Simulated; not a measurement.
`C[CH2][Al]([OH])[F]` + H₂Te → `[OH][Al]([F])[TeH]` + ethane  (ligand exchange at the Al–C bond)

Calculated with an electronic-structure code (gas phase, PBE0-D4/def2-TZVP geometries, no zero-point term in ΔE). CCSD(T)/CBS is the MP2 limit (def2-TZVPP, def2-QZVPP) plus CCSD(T) − MP2 in def2-TZVPP, frozen cores. This one scheme is used for every species. DFT in def2-TZVPP. Elements past krypton have def2 core potentials. For Te outer-core shells are correlated without core-valence functions, which leaves a few kJ/mol of doubt a bond. One conformer a species, not always the lowest.

```csv
species,B97M-V energy (Eh)
`C[CH2][Al]([OH])[F]`,-497.46906
H₂Te,-269.20174
`[OH][Al]([F])[TeH]`,-686.85731
`CC`,-79.85661
```

(1) Work out ΔE.

Largest T1 diagnostic among the species: 0.012.

Results:

(1) ΔE = (-686.85731) + (-79.85661) − (-497.46906) − (-269.20174) = -0.04312 Eh = -1.17 eV. CCSD(T)/CBS gives -1.27 eV.

At CCSD(T), def2-SVP lies +0.09 eV from the extrapolated value and def2-TZVPP +0.06 eV. From BLYP to BHLYP (50 % exact exchange), in def2-TZVPP and without D4, ΔE moves by −0.09 eV.

Wall times of runs on species here (3 to 11 atoms): PBE0-D4/def2-TZVPP single point (4 runs), 0.25 to 3 s each on 2 to 4 threads; CCSD(T)/def2-QZVPP single point (2 runs), 3 s to 4.8 min each on 2 threads. They ran on Arm Neoverse V1 or Arm Neoverse V2 (where recorded). Some hosts were shared with other jobs. The program was a development build.
